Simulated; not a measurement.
The calcium ion Ca2+, configuration [He] 2s2 2p5.5 3s2 3p6 3d0.5 (fractional occupations, a model configuration). Calculated with a radial shooting solver on a logarithmic mesh with Libxc functionals: scalar-relativistic Kohn-Sham, XLYP, spin-polarised, spherical densities, point nucleus; open shells are filled with parallel spins first.

Radial electron density D(r) = 4 pi r^2 rho(r):

| r (bohr) | D(r) (e/bohr) | spin D(r) |
|---|---|---|
| 0.008642 | 3.701 | 0.0000394 |
| 0.009822 | 4.548 | 0.000115 |
| 0.01107 | 5.485 | 0.000237 |
| 0.01259 | 6.651 | 0.000458 |
| 0.01419 | 7.910 | 0.000800 |
| 0.01613 | 9.432 | 0.00139 |
| 0.01819 | 11.02 | 0.00227 |
| 0.02067 | 12.86 | 0.00375 |
| 0.0233 | 14.68 | 0.00591 |
| 0.02649 | 16.68 | 0.00945 |
| 0.02986 | 18.50 | 0.0145 |
| 0.03394 | 20.31 | 0.0225 |
| 0.03858 | 21.82 | 0.0346 |
| 0.04349 | 22.87 | 0.0510 |
| 0.04943 | 23.46 | 0.0761 |
| 0.05574 | 23.46 | 0.109 |
| 0.06335 | 22.86 | 0.158 |
| 0.07142 | 21.79 | 0.219 |
| 0.08118 | 20.30 | 0.306 |
| 0.09153 | 18.81 | 0.408 |
| 0.104 | 17.48 | 0.543 |
| 0.1173 | 16.76 | 0.691 |
| 0.1333 | 16.80 | 0.868 |
| 0.1503 | 17.66 | 1.04 |
| 0.1708 | 19.29 | 1.22 |
| 0.1926 | 21.11 | 1.36 |
| 0.2189 | 22.79 | 1.46 |
| 0.2468 | 23.56 | 1.49 |
| 0.2805 | 23.04 | 1.44 |
| 0.3163 | 21.17 | 1.33 |
| 0.3595 | 17.94 | 1.14 |
| 0.4053 | 14.31 | 0.932 |
| 0.4606 | 10.61 | 0.717 |
| 0.5236 | 7.849 | 0.537 |
| 0.5903 | 6.508 | 0.418 |
| 0.6709 | 6.366 | 0.344 |
| 0.7564 | 7.025 | 0.312 |
| 0.8597 | 7.894 | 0.303 |
| 0.9694 | 8.295 | 0.300 |
| 1.102 | 7.950 | 0.294 |
| 1.242 | 6.929 | 0.280 |
| 1.412 | 5.381 | 0.255 |
| 1.592 | 3.842 | 0.225 |
| 1.809 | 2.413 | 0.188 |
| 2.04 | 1.413 | 0.151 |
| 2.318 | 0.7213 | 0.113 |
| 2.614 | 0.3517 | 0.0806 |
| 2.971 | 0.1510 | 0.0521 |
| 3.35 | 0.06444 | 0.0319 |
| 3.807 | 0.02481 | 0.0167 |
| 4.293 | 0.009744 | 0.00798 |
| 4.879 | 0.003342 | 0.00307 |
| 5.501 | 0.001095 | 0.00106 |
| 6.252 | 0.0002822 | 0.000279 |

D(r) has 3 maxima, at r = 0.0527, 0.253, 0.977 bohr, and minima at 0.124, 0.639 bohr, inside which lie 2.16, 9.86 electrons.

Time and hardware: the run behind this took 0.14 s (wall time) on one thread (processor not recorded).
